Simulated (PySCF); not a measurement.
**Relativistic terms along the 12-electron series**

Hartree-Fock calculated with PySCF 2.14 for the closed shells 1s1/2, 2s1/2, 2p1/2, 2p3/2, 3s1/2, each ion in its own even-tempered s, p basis with a Gaussian nucleus. DC is four-component Dirac-Coulomb; Gaunt and Breit enter at first order (for levels, after relaxing the spinors in their mean field); X2C-1e keeps the bare 1/r₁₂; QED is absent.

Interval 3p3/2 − 3p1/2 (empty levels) in eV:

| ion | bare X2C-1e | screened X2C-1e | DC | DC+Breit | bare/DC+Breit | screened/DC+Breit |
| --- | --- | --- | --- | --- | --- | --- |
| Cl⁵⁺ | 0.2248 | 0.1982 | 0.1940 | 0.1855 | 1.211 | 1.068 |
| V¹¹⁺ | 1.393 | 1.271 | 1.255 | 1.216 | 1.146 | 1.045 |
| Zn¹⁸⁺ | 5.491 | 5.120 | 5.080 | 4.960 | 1.107 | 1.032 |
| Sr²⁶⁺ | 17.18 | 16.25 | 16.17 | 15.87 | 1.082 | 1.024 |
| Cd³⁶⁺ | 51.09 | 48.88 | 48.74 | 48.01 | 1.064 | 1.018 |
| Ba⁴⁴⁺ | 104.0 | 100.1 | 99.99 | 98.67 | 1.054 | 1.015 |
| Sm⁵⁰⁺ | 166.5 | 160.7 | 160.7 | 158.7 | 1.049 | 1.013 |
| Lu⁵⁹⁺ | 313.0 | 303.3 | 303.5 | 300.2 | 1.043 | 1.010 |
| Rn⁷⁴⁺ | 782.8 | 761.7 | 763.6 | 756.2 | 1.035 | 1.007 |
| Rf⁹²⁺ | 2068 | 2017 | 2027 | 2009 | 1.030 | 1.004 |

The bare one-electron operator overshoots most at low Z (ratio 1.21 for Cl⁵⁺, 1.03 for Rf⁹²⁺), because the two-electron spin-orbit terms, set mainly by the inner electrons, fall against the nuclear term as σ/Z; here (ratio − 1) × Z is 3.6 for the first ion and 3.1 for the last. From Z = 23 to 104 the DC+Breit interval grows as Z to the power 4.91.

Timing: 10 timed runs behind this took 94 s to 4 min of wall time each (median 2.6 min), on one thread of various AMD EPYC, Arm Neoverse and Intel Xeon processors. The hosts were shared with other jobs.
